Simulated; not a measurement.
Isolated molecules relaxed with PBE0-D4/def2-TZVP; ΔE leaves out vibrations. CBS: MP2 limit from def2 TZ/QZ plus the TZ coupled-cluster correction, frozen cores. DFT in def2-TZVPP. B3LYP here is the variant with VWN-RPA as its local correlation; programs differ in this. def2 core potentials past Kr. For Cd, Ge outer-core shells are correlated without core-valence functions, which leaves a few kJ/mol of doubt a bond. Scalar relativity is left out up to krypton. One conformer a species, not always the lowest.

`[CH3][Ge]([F])([F])[F]` + `[OH][Cd][F]` → `[OH][Ge]([F])([F])[F]` + `[CH3][Cd][F]`  (redistribution)

`[CH3][Ge]([F])([F])[F]`:

```xyz
8

C     0.347   -0.871    0.525
Ge   -0.270    0.678   -0.409
F    -0.364    2.072    0.583
F     0.736    1.120   -1.724
F    -1.836    0.486   -1.076
H     1.346   -0.681    0.915
H    -0.333   -1.088    1.348
H     0.375   -1.716   -0.162
```

`[OH][Cd][F]`:

Cartesian coordinates in Å:
```
O 1.218 0.534 0.369
Cd -0.608 -0.082 0.055
F -2.447 -0.622 -0.155
H 1.837 0.170 -0.269
```

`[OH][Ge]([F])([F])[F]`:

Cartesian coordinates in Å:
```
O -0.936 0.648 -0.816
Ge 0.340 -0.089 0.086
F 1.806 0.285 -0.677
F 0.413 0.464 1.696
F 0.190 -1.784 0.171
H -1.813 0.475 -0.461
```

`[CH3][Cd][F]`:

Cartesian coordinates in Å:
```
C 0.810 -0.150 0.135
Cd -1.208 0.224 -0.201
F -3.097 0.574 -0.515
H 1.061 -1.149 -0.221
H 1.412 0.585 -0.399
H 1.022 -0.084 1.202
```

| level | ΔE (kcal/mol) |
| --- | --- |
| BLYP | -3.1 |
| B3LYP | -4.1 |

**Question.** What does CCSD(T)/CBS give? (Best estimate.)

**Answer.** The calculation gave: -3.4 kcal/mol. The listed levels differ from it by 0.3, -0.7 kcal/mol.

**Question.** What do rigid-rotor, harmonic-oscillator terms from PBE0-D4/def2-TZVP frequencies (298.15 K, 1 bar) make of the CCSD(T)/CBS value? (Best estimate.)

**Answer.** Computed: ΔZPE = 0.0 kcal/mol, ΔH = -3.5 kcal/mol, ΔS = 4 J/(mol·K), ΔG = -3.7 kcal/mol.

Largest T1 diagnostic among the species: 0.017.

At CCSD(T), def2-SVP lies −3.4 kcal/mol from the extrapolated value and def2-TZVPP −2.9 kcal/mol. In def2-TZVPP, CCSD(T) changes the Hartree–Fock value by −1.2 kcal/mol (the triples alone add −0.2 kcal/mol) and MP2 changes it by −2.9 kcal/mol.

CCSD(T)/CBS has its own doubt, a few kJ/mol and more with outer-core shells, so smaller differences from it don't rank the levels.

Wall times of runs on species here (4 to 8 atoms): PBE0-D4/def2-TZVPP single point (4 runs), 0.95 to 2 s each; CCSD(T)/def2-SVP single point (4 runs), 1.9 to 4.3 s each; PBE0-D4/def2-TZVP relaxation (4 runs), 5.5 to 19 s each; PBE0-D4/def2-TZVP vibrational analysis (4 runs), 22 to 59 s each; CCSD(T)/def2-TZVPP single point (4 runs), 13 to 86 s each. They ran on 2 to 4 threads of AMD EPYC 9R45 or Arm Neoverse V1 (where recorded). Some hosts were shared, so the times are rough. The program was a development build.
